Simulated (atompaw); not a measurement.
**How hard is this Ti (Z = 22) PAW (atompaw) potential?**

| Quantity | Value |
| --- | --- |
| Element | Ti |
| Generator | atompaw 4.2.0.5 |
| Type | PAW |
| Functional | PBE |
| Relativity | scalar-relativistic |
| Frozen core | [Ne] |
| Valence charge | 12 |
| Reference configuration | 3s2 3p6 3d2.5 4s1.5 4p0 |
| Partial waves | 3s (bound): rc 1.25 bohr; 4s (bound): rc 2.10 bohr; 3p (bound): rc 1.45 bohr; 4p (bound, empty): rc 2.10 bohr; 3d (bound): rc 2.10 bohr; 3d channel at 1.1 Ry: rc 2.10 bohr |
| Local potential | bessel scheme, radius 1.80 bohr |
| Core correction | smooth core density matched at 1.85 bohr |
| Augmentation charge | besselshape compensation charge, radius 1.70 bohr; PAW radius 2.10 bohr; waves and projectors: custom polynom2 7 10 vanderbiltortho |

The pseudo-atom Hamiltonian at the reference potential is diagonalised in spherical Bessel functions j_l(qr) that vanish at 20 bohr, with q² up to the cutoff. All-electron valence levels (Ry): 3s -4.4641, 4s -0.2971, 3p -2.7234, 4p -0.0924, 3d -0.2122.

How do the lowest levels (Ry) of each channel move with the cutoff, and are there ghosts?

```json
{"cutoff (Ry)": "8", "s #1": "-4.1117", "s #2": "-0.2947", "s #3": "0.0026", "p #1": "-1.1813", "p #2": "-0.0629", "p #3": "0.0539", "d #1": "0.0267", "d #2": "0.0896", "f #1": "0.1020", "f #2": "0.2197", "Σ f·Δε (mRy)": "10558.2"}
{"cutoff (Ry)": "15", "s #1": "-4.4495", "s #2": "-0.2970", "s #3": "0.0023", "p #1": "-2.6336", "p #2": "-0.0920", "p #3": "0.0448", "d #1": "-0.1868", "d #2": "0.0497", "f #1": "0.1020", "f #2": "0.2197", "Σ f·Δε (mRy)": "631.5"}
{"cutoff (Ry)": "21", "s #1": "-4.4631", "s #2": "-0.2971", "s #3": "0.0022", "p #1": "-2.7145", "p #2": "-0.0923", "p #3": "0.0447", "d #1": "-0.2117", "d #2": "0.0491", "f #1": "0.1020", "f #2": "0.2197", "Σ f·Δε (mRy)": "56.2"}
{"cutoff (Ry)": "35", "s #1": "-4.4638", "s #2": "-0.2971", "s #3": "0.0022", "p #1": "-2.7220", "p #2": "-0.0924", "p #3": "0.0447", "d #1": "-0.2121", "d #2": "0.0491", "f #1": "0.1020", "f #2": "0.2197", "Σ f·Δε (mRy)": "9.1"}
{"cutoff (Ry)": "45", "s #1": "-4.4639", "s #2": "-0.2971", "s #3": "0.0022", "p #1": "-2.7224", "p #2": "-0.0924", "p #3": "0.0447", "d #1": "-0.2121", "d #2": "0.0491", "f #1": "0.1020", "f #2": "0.2197", "Σ f·Δε (mRy)": "6.4"}
{"cutoff (Ry)": "60", "s #1": "-4.4640", "s #2": "-0.2971", "s #3": "0.0022", "p #1": "-2.7225", "p #2": "-0.0924", "p #3": "0.0447", "d #1": "-0.2121", "d #2": "0.0491", "f #1": "0.1020", "f #2": "0.2197", "Σ f·Δε (mRy)": "5.5"}
{"cutoff (Ry)": "90", "s #1": "-4.4641", "s #2": "-0.2971", "s #3": "0.0022", "p #1": "-2.7227", "p #2": "-0.0924", "p #3": "0.0447", "d #1": "-0.2122", "d #2": "0.0491", "f #1": "0.1020", "f #2": "0.2197", "Σ f·Δε (mRy)": "4.0"}
{"cutoff (Ry)": "110", "s #1": "-4.4641", "s #2": "-0.2971", "s #3": "0.0022", "p #1": "-2.7228", "p #2": "-0.0924", "p #3": "0.0447", "d #1": "-0.2122", "d #2": "0.0491", "f #1": "0.1020", "f #2": "0.2197", "Σ f·Δε (mRy)": "3.3"}
{"cutoff (Ry)": "160", "s #1": "-4.4641", "s #2": "-0.2971", "s #3": "0.0022", "p #1": "-2.7231", "p #2": "-0.0924", "p #3": "0.0447", "d #1": "-0.2122", "d #2": "0.0491", "f #1": "0.1020", "f #2": "0.2197", "Σ f·Δε (mRy)": "1.5"}
{"cutoff (Ry)": "200", "s #1": "-4.4641", "s #2": "-0.2971", "s #3": "0.0022", "p #1": "-2.7232", "p #2": "-0.0924", "p #3": "0.0447", "d #1": "-0.2122", "d #2": "0.0491", "f #1": "0.1020", "f #2": "0.2197", "Σ f·Δε (mRy)": "1.2"}
{"cutoff (Ry)": "300", "s #1": "-4.4641", "s #2": "-0.2971", "s #3": "0.0022", "p #1": "-2.7233", "p #2": "-0.0924", "p #3": "0.0447", "d #1": "-0.2122", "d #2": "0.0491", "f #1": "0.1020", "f #2": "0.2197", "Σ f·Δε (mRy)": "0.2"}
{"cutoff (Ry)": "400", "s #1": "-4.4641", "s #2": "-0.2971", "s #3": "0.0022", "p #1": "-2.7234", "p #2": "-0.0924", "p #3": "0.0447", "d #1": "-0.2122", "d #2": "0.0491", "f #1": "0.1020", "f #2": "0.2197", "Σ f·Δε (mRy)": "0.0"}
```

Result: no extra level below or beside the all-electron valence levels (s, p, d, f tested); 10 mRy is reached at 35 Ry and 1 mRy at 230 Ry.

Run time: the atompaw run behind this took 8.5 s on one thread (processor not recorded).
